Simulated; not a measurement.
Born–Oppenheimer molecular dynamics of CH6BF2N (11 atoms, charge 0, multiplicity 1). It starts at the highest image of a converged band. Of that band: Neighbouring images differ by up to 1.8 eV, so the band resolves the path poorly. A vibrational analysis at the climbing image gives one clearly imaginary mode, 1387i cm⁻¹: a first-order saddle point.

Theory: RKS BLYP-D4/def2-SVP.

```
ensemble                      : NVE (velocity Verlet)
time step                     : 0.5 fs
steps asked                   : 200
starting velocities drawn for : 300 K
seed                          : 3738
```

First frame:

```xyz
11
Properties=species:S:1:pos:R:3
B -0.068 -0.501 0.242
C -0.091 0.187 1.996
H -1.092 0.265 2.461
H 0.669 -0.035 2.778
H 0.187 1.183 1.600
F 1.135 -0.142 -0.308
F -1.200 -0.016 -0.352
N -0.127 -2.036 0.590
H -1.023 -2.503 0.409
H 0.664 -2.607 0.271
H -0.059 -1.161 1.605
```

(1) How far do the bonds stretch over the last three quarters of this one trajectory? (Pairs bonded in most of those frames.)

## Answers

(1) 
```csv
bond,mean (Å),spread (Å),shortest,longest
B1–F6,1.346,0.015,1.32,1.37
B1–F7,1.348,0.025,1.31,1.39
B1–N8,1.434,0.049,1.34,1.52
C2–H3,1.112,0.017,1.08,1.15
C2–H4,1.117,0.044,1.05,1.18
C2–H5,1.110,0.007,1.09,1.13
C2–H11,1.110,0.017,1.07,1.13
N8–H9,1.028,0.005,1.02,1.04
N8–H10,1.028,0.004,1.02,1.04
```

Mean temperature of the second half: 1825 K. The conserved energy stayed within 0.16 meV per atom of its start (net change -0.00045 meV per atom), so the integration is sound. The kinetic energy rose, since the run started high on the potential surface and went downhill. It ends in pieces (BF2H2N + CH4), so much of that is their flight and rotation, not heat. A run of 0.1 ps of so small a system gives no equilibrium averages. The orbitals stay closed-shell, which can raise the energy where a bond breaks towards radicals; this wasn't checked here.

Time of the run: 5.3 min on 2 threads of Arm Neoverse V1, with other jobs on the host, peak memory 0.13 GiB.
